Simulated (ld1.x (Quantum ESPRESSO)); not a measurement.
Pseudopotential generation for Zr: RRKJ, PBEsol, scalar-relativistic.

ld1.x (Quantum ESPRESSO) 7.5 was run on this input:

```
&input
   title='Zr', zed=40., rel=1, dft='PBESOL', iswitch=3,
   config='[Kr] 4d2 5s2 5p0',
   nld=3, rlderiv=2.65, eminld=-4.0, emaxld=5.0, deld=0.02
 /
 &inputp
   pseudotype=2, tm=.false., lloc=-1, rcloc=2.10,
   nlcc=.false.,
   file_pseudopw='Zr.UPF', file_wfcaegen='ae.wfc', file_wfcncgen='nc.wfc', file_beta='beta', file_chi='chi'
 /
3
5S  1  0   2.00   0.00  2.45  2.45  0.0
4P  2  1   6.00   0.00  1.25  1.25  0.0
4D  3  2   2.00   0.00  1.65  1.65  0.0
 &test
   configts(1)='4p6 4d2 5s2 5p0'
 /
```

Command:

```bash
ld1.x < Zr.in > Zr.out
```

Output (shortened: banner, matrices, multipoles, cross overlaps and the repeated all-electron block are left out):

```
[... start of the log left out ...]
     Exc  =    -223.631817 Ry,    -111.815909 Ha,   -3042.665877 eV

     normalization and overlap integrals

     s(1S/1S) =  1.000000  <r> =   0.0371  <r2> =    0.0019  r(max) =   0.0241
     s(2S/2S) =  1.000000  <r> =   0.1627  <r2> =    0.0312  r(max) =   0.1368
     s(2P/2P) =  1.000000  <r> =   0.1418  <r2> =    0.0246  r(max) =   0.1093
     s(3S/3S) =  1.000000  <r> =   0.4588  <r2> =    0.2414  r(max) =   0.4060
     s(3P/3P) =  1.000000  <r> =   0.4624  <r2> =    0.2492  r(max) =   0.4010
     s(4S/4S) =  1.000000  <r> =   1.2127  <r2> =    1.6688  r(max) =   1.0764
     s(4P/4P) =  1.000000  <r> =   1.3690  <r2> =    2.1534  r(max) =   1.1748
     s(3D/3D) =  1.000000  <r> =   0.4527  <r2> =    0.2479  r(max) =   0.3451
     s(4D/4D) =  1.000000  <r> =   2.2978  <r2> =    6.6186  r(max) =   1.6058
     s(5S/5S) =  1.000000  <r> =   3.7097  <r2> =   15.7075  r(max) =   3.1538
     s(5P/5P) =  1.000000  <r> =   5.1028  <r2> =   30.3280  r(max) =   4.1005

     ------------------------ End of All-electron run ------------------------

     --------------------- Generating NC pseudopotential ---------------------

      Generating local potential from pseudized AE potential:
      Matching radius rcloc =   2.1000

      Local pseudo, rcloc= 2.088 Estimated cut-off energy=     5.73 Ry
     Message from routine compute phi:
     negative determinant

      ld=   0.523753 f2ae -0.491664 faenor  0.142765
           0        1226        1225   100.59680984555783

 %%%%%%%%%%%%%%%%%%%%%%%%%%%%%%%%%%%%%%%%%%%%%%%%%%%%%%%%%%%%%%%%%%%%%%%%%%%%%%
     Error in routine compute_chi (1):
     n is too large
 %%%%%%%%%%%%%%%%%%%%%%%%%%%%%%%%%%%%%%%%%%%%%%%%%%%%%%%%%%%%%%%%%%%%%%%%%%%%%%

     stopping ...
```

The run stopped because the Bessel-function wave could not be built (negative determinant in compute_phi), and the routine for χ then failed on it.

The run took about 0.11 s on one core of a shared server CPU.
